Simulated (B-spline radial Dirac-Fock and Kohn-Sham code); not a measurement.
# Ionisation of each subshell: Es⁺

System: the Es⁺ ion, configuration 1s2 2s2 2p6 3s2 3p6 3d10 4s2 4p6 4d10 4f14 5s2 5p6 5d10 5f10 6s2 6p6 7s1 7p1 (not the ground configuration); nuclear rms radius 5.8505 fm (A = 252).

Input file task.json (cfg lists n, l and occupation; rrms is the nuclear radius in fm):

```json
{"items": [{
  "Z": 99,
  "q": 1,
  "cfg": [[1, 0, 2], [2, 0, 2], [2, 1, 6], [3, 0, 2], [3, 1, 6], [3, 2, 10], [4, 0, 2], [4, 1, 6], [4, 2, 10], [4, 3, 14], [5, 0, 2], [5, 1, 6], [5, 2, 10], [5, 3, 10], [6, 0, 2], [6, 1, 6], [7, 0, 1], [7, 1, 1]],
  "A": 252,
  "rrms": 5.8505,
  "do": ["binding"]
}]}
```

Command: `python xray_run.py task.json out`

Model: relaxed Dirac-Fock hole states (ΔSCF) with Breit and QED corrections and a finite nucleus. Program: a radial atomic solver. Correlation and solid-state effects are left out. Energies are counted from the vacuum level. Subshells whose hole state is unreliable or did not converge are left out.

All terms are in eV, carry their sign (relaxation lowers the binding energy) and add up to the binding energy; ⟨r⟩ is the mean radius of the orbital in the initial state.

```
  subshell  −ε (Koopmans)  relaxation    Gaunt  retardation  self-energy  vacuum polarisation  binding energy  ⟨r⟩ (bohr)
    K (1s)       139483.5     -114.10  -689.45        67.19      -463.36               129.65        138413.4       0.012
   L1 (2s)        27020.9      -69.13   -87.39         7.01       -79.88                21.86         26813.4       0.050
L2 (2p1/2)        26101.1      -75.55  -146.25        12.98       -10.17                 3.38         25885.5       0.040
L3 (2p3/2)        20546.6      -67.82   -88.68        22.06        -7.46                -0.62         20404.0       0.052
   M1 (3s)         7080.8      -40.62   -17.93         1.50       -18.78                 5.18          7010.2       0.131
M2 (3p1/2)         6660.2      -42.44   -29.67         2.10        -2.91                 0.89          6588.2       0.123
M3 (3p3/2)         5344.2      -38.15   -17.45         4.58        -2.05                -0.19          5290.9       0.143
M4 (3d3/2)         4693.7      -42.18   -13.18         1.34         1.10                -0.22          4640.6       0.123
M5 (3d5/2)         4440.7      -40.84    -9.31         1.46         0.48                -0.20          4392.2       0.129
   N1 (4s)         1938.5      -20.64    -4.31         0.37        -5.14                 1.43          1910.2       0.284
N2 (4p1/2)         1743.1      -20.90    -7.22         0.48        -0.70                 0.24          1715.0       0.281
N3 (4p3/2)         1383.4      -18.63    -3.81         1.13        -0.48                -0.07          1361.5       0.318
N4 (4d3/2)         1075.6      -19.09    -2.30         0.19         0.34                -0.07          1054.7       0.312
N5 (4d5/2)         1011.0      -18.44    -1.35         0.23         0.18                -0.07           991.6       0.323
N6 (4f5/2)          605.3      -19.69    -0.07        -0.11         0.32                -0.05           585.7       0.307
N7 (4f7/2)          587.7      -19.32     0.37        -0.10         0.25                -0.05           568.9       0.312
   O1 (5s)          471.7       -9.55    -1.01         0.08        -1.34                 0.38           460.3       0.582
O2 (5p1/2)          389.5       -9.19    -1.65         0.09        -0.14                 0.05           378.7       0.601
O3 (5p3/2)          298.0       -7.82    -0.76         0.26        -0.09                -0.02           289.6       0.678
O4 (5d3/2)          175.1       -6.93    -0.30         0.02         0.10                -0.02           168.0       0.746
O5 (5d5/2)          161.1       -6.53    -0.10         0.03         0.07                -0.02           154.6       0.773
 O6,7 (5f)          26.50       -4.02     0.16        -0.03         0.06                -0.01           22.66       1.098
P2 (6p1/2)          56.33       -2.23    -0.26         0.01        -0.01                 0.01           53.84       1.410
P3 (6p3/2)          40.19       -1.61    -0.09         0.04         0.00                -0.01           38.52       1.658
   Q1 (7s)          14.21       -0.21    -0.01         0.00        -0.03                 0.01           13.97       3.427
 Q2,3 (7p)           8.67       -0.06    -0.01         0.00         0.00                 0.00            8.61       4.838
```

For the deepest level, K (1s), the Breit terms make up -0.450 % of the binding energy, QED -0.241 % and orbital relaxation -0.082 %.

Spin-orbit splittings: 2p 5481.5 eV, 3p 1297.3 eV, 3d 248.3 eV, 4p 353.5 eV, 4d 63.13 eV, 4f 16.85 eV, 5p 89.13 eV, 5d 13.44 eV.

Values without a named source are computed, but for edge energies of neutral atoms, which are taken from tables.
